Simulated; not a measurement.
Cost and result for the atomization energy of `C=CC(=O)OCCCC` (21 atoms, 20 bonds).

```xyz
21

C     2.178   -2.263    2.057
C     2.166   -1.461    1.002
C     1.218   -0.328    0.929
O     0.414   -0.041    1.779
O     1.382    0.338   -0.222
C     0.526    1.459   -0.477
C    -0.455    1.131   -1.581
C    -1.471    0.050   -1.236
C    -2.439    0.441   -0.132
H     1.491   -2.093    2.878
H     2.865   -3.098    2.127
H     2.835   -1.596    0.160
H     1.189    2.271   -0.782
H     0.025    1.739    0.450
H    -0.980    2.060   -1.836
H     0.111    0.838   -2.471
H    -0.943   -0.868   -0.956
H    -2.030   -0.194   -2.144
H    -2.976    1.360   -0.388
H    -3.184   -0.342    0.028
H    -1.924    0.598    0.817
```

Charge 0, multiplicity 1. The structure was optimised at the PBE0-D4/def2-TZVP level. It is one conformer, not always the lowest. Program: an electronic-structure code. All runs use 4 threads of an AMD EPYC 7R13 on a shared host and a share of an NVIDIA H100 80 GB. Times are those of one run each, without the atoms' runs, and a repeat can differ threefold. Electronic energies, without spin–orbit coupling; frozen cores. CCSD(T)/CBS adds CCSD(T) − MP2 in def2-TZVPP to the MP2 limit, and its time is that of the two runs behind it. T1 = 0.013; the RHF reference is unstable towards UHF. B3LYP takes the VWN-RPA correlation (the form of Gaussian; ORCA's B3LYP/G).

CCSD(T)/CBS is a level of theory with its own doubt, some kJ/mol a heavy atom from the limit and from the frozen cores, so smaller differences don't rank the functionals.

```json
{"level": "B3LYP-D4/def2-TZVPP (with forces)", "functions": "447", "wall time": "2.5 s"}
{"level": "ωB97X-V/def2-TZVPP", "functions": "447", "wall time": "2.9 s"}
{"level": "PBE0-D4/def2-TZVPP", "functions": "447", "wall time": "3 s"}
{"level": "B2PLYP/def2-TZVPP", "functions": "447", "wall time": "3 s"}
{"level": "ωB97M-V/def2-TZVPP (with forces)", "functions": "447", "wall time": "3.7 s"}
{"level": "PBE-D4/def2-TZVPP (with forces)", "functions": "447", "wall time": "4 s"}
{"level": "r2SCAN-D4/def2-TZVPP (with forces)", "functions": "447", "wall time": "5.5 s"}
{"level": "MP2/def2-QZVPP", "functions": "873", "wall time": "5.5 s"}
{"level": "CCSD(T)/def2-TZVPP", "functions": "447", "wall time": "40 s"}
{"level": "CCSD(T)/CBS(def2)", "functions": "–", "wall time": "46 s"}
```

What atomization energy does each give, and how far from CCSD(T)/CBS? (Best estimate.)

Computed: 
```csv
level,atomization (kJ/mol),difference from CCSD(T)/CBS,per bond
B3LYP-D4/def2-TZVPP (with forces),8879.2,14.5,0.7
ωB97X-V/def2-TZVPP,8885.3,20.6,1.0
PBE0-D4/def2-TZVPP,8948.2,83.5,4.2
B2PLYP/def2-TZVPP,8793.6,-71.1,-3.6
ωB97M-V/def2-TZVPP (with forces),8900.3,35.6,1.8
PBE-D4/def2-TZVPP (with forces),9125.4,260.7,13.0
r2SCAN-D4/def2-TZVPP (with forces),8913.6,48.9,2.4
MP2/def2-QZVPP,8945.3,80.6,4.0
CCSD(T)/def2-TZVPP,8661.9,-202.8,-10.1
CCSD(T)/CBS(def2),8864.7,0.0,0.0
```

In def2-TZVPP, CCSD(T) changes the Hartree–Fock value by +2161.8 kJ/mol (the triples alone add +140.4 kJ/mol) and MP2 changes it by +2326.2 kJ/mol; breaking electron pairs costs correlation energy, which Hartree–Fock lacks. The D4 term adds +72.6 kJ/mol with B3LYP and +39.4 kJ/mol with PBE0; it sums over pairs of atoms, weighted by their polarisabilities, and B3LYP, whose exchange is more repulsive, gets the larger term. From PBE to PBE0 (25 % exact exchange), in def2-TZVPP and without D4, the atomization energy moves by −170.3 kJ/mol: exact exchange takes away binding that semilocal exchange gives to molecules.
